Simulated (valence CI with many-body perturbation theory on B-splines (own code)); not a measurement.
Values are calculated unless marked as measured or tabulated.
## From CI to CI+MBPT in Bk³³⁺

Method: valence CI with perturbative core correlation (CI+MBPT): four valence electrons over a frozen Dirac-Fock core [Kr] 4d10 4f14, a basis of 11 s, 11 p, 9 d, 7 f, 5 g, 2 h, 1 i functions for each j, with the one-electron correlation potential Σ1 (screened to all orders), the two-electron term Σ2, the three-electron term Σ3, Breit, model QED; selected single and double excitations, second order for the rest (own B-spline code, finite nucleus).

The last digits are not significant, and no measured levels were compared; by estimate large intervals hold to a few tenths of a per cent, small ones and those within an open d or f shell to about a per cent. The list stops below the first excitations out of the core.

Each rung adds one term. CI alone is the Dirac-Coulomb CI over the frozen core; QED comes last and gives the full result, which names the levels. Energies are above (5s^2 5p1/2^2) J=0 on the same rung, in cm⁻¹.

Levels are named by their leading jj configuration (3d3/2^4 stands for four electrons in 3d with j = 3/2), which in mixed levels can hold well under half, so a name can repeat and another be missing.

```tsv
Level	CI alone	+ Σ1	+ Σ2	+ Σ3	+ Breit	Full
(5s^2 5p1/2 5p3/2) J=1	782382	788361	792458	792682	783976	784306
(5s^2 5p1/2 5p3/2) J=2	806189	812184	815578	815719	806936	807261
(5s 5p1/2^2 5p3/2) J=2	1403130	1409250	1415610	1415890	1412650	1405530
(5s 5p1/2^2 5p3/2) J=1	1486720	1492960	1491800	1491920	1488610	1481620
(5s^2 5p3/2^2) J=2	1607360	1619340	1626410	1626650	1609270	1609900
(5s^2 5p3/2^2) J=0	1659110	1671130	1676510	1676600	1659360	1659980
```

Q: How does the ionisation energy move along the ladder, and which term matters most?

A: CI alone 1197.7, + Σ1 1200.8, + Σ2 1201.8, + Σ3 1201.7, + Breit 1199.7, + QED 1199.6 eV. The largest step is Σ1, 3.1 eV. NIST lists 1200 ± 60 eV (theoretical).

Timing: the calculation behind this took 1.7 min (wall time) on one thread of Arm Neoverse V1. The host was shared, so the time is rough.
